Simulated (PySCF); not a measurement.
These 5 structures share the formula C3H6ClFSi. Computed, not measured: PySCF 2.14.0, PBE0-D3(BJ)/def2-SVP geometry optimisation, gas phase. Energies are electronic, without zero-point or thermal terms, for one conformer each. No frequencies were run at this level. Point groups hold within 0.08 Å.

Problem. Rank from lowest to highest electronic energy at this level (kJ/mol).
A. `[F:1][Si@@H:2]1[CH2:3][CH2:4][C@H:5]1[Cl:6]` with F1–Si2–C3–C4 -138°, Si2–C3–C4–C5 26°, C3–C4–C5–Cl6 -151°, F1–Si2–C5–C4 139°
B. `[CH2:1]=[CH:2][Si@:3]([CH3:4])([F:5])[Cl:6]` with C1–C2–Si3–C4 -57°
C. `[CH2:1]=[C:2]([F:3])[SiH2:4][CH2:5][Cl:6]` with C1–C2–Si4–C5 122°, C2–Si4–C5–Cl6 178°
D. `F[Si]1(Cl)CCC1`
E. `[F:1][SiH2:2][CH2:3]/[CH:4]=[CH:5]\[Cl:6]` with F1–Si2–C3–C4 64°, Si2–C3–C4–C5 93°

Solution. D (0.0), B (10.2), A (171.4), E (199.9), C (381.5).

As drawn, the lowest has a four-membered ring and an Si–F bond, which the highest lacks; the highest has a C=C bond outside aromatic rings, which the lowest lacks. Neighbours about 10 kJ/mol apart or less (F[Si]1(Cl)CCC1 and C=C[Si@](C)(F)Cl) can change places with a better method, another conformer or zero-point energy.

```json
{"SMILES": "F[Si]1(Cl)CCC1", "E (Eh)": "-966.67629", "E rel (kJ/mol)": "0.0", "dipole (D)": "2.38", "point group": "Cs", "A, B, C (MHz)": "3425, 1743, 1500"}
{"SMILES": "C=C[Si@](C)(F)Cl", "E (Eh)": "-966.67240", "E rel (kJ/mol)": "10.2", "dipole (D)": "2.64", "point group": "C1", "A, B, C (MHz)": "2377, 1874, 1536"}
{"SMILES": "F[Si@@H]1CC[C@H]1Cl", "E (Eh)": "-966.61100", "E rel (kJ/mol)": "171.4", "dipole (D)": "2.15", "point group": "C1", "A, B, C (MHz)": "3579, 1572, 1181"}
{"SMILES": "F[SiH2]C/C=C\\Cl", "E (Eh)": "-966.60013", "E rel (kJ/mol)": "199.9", "dipole (D)": "1.01", "point group": "C1", "A, B, C (MHz)": "5031, 1019, 947.0"}
{"SMILES": "C=C(F)[SiH2]CCl", "E (Eh)": "-966.53097", "E rel (kJ/mol)": "381.5", "dipole (D)": "1.70", "point group": "C1", "A, B, C (MHz)": "6179, 916.9, 855.1"}
```

Problem. As an exercise, what shares would exp(−E/RT) give at 2000 K from these electronic energies alone (no entropy, no degeneracies)?

Solution. RT = 16.629 kJ/mol: F[Si]1(Cl)CCC1 64.9 %, C=C[Si@](C)(F)Cl 35.1 %, F[Si@@H]1CC[C@H]1Cl under 0.1 %, F[SiH2]C/C=C\Cl under 0.1 %, C=C(F)[SiH2]CCl under 0.1 %.

Cost: 5 timed runs behind this (PBE0-D3(BJ)/def2-SVP geometry optimisation; inputs of 12 atoms) needed 39 to 88 s of wall time each (median 62 s), on one thread of Arm Neoverse N1 or Arm Neoverse V1. The hosts were shared with other jobs.
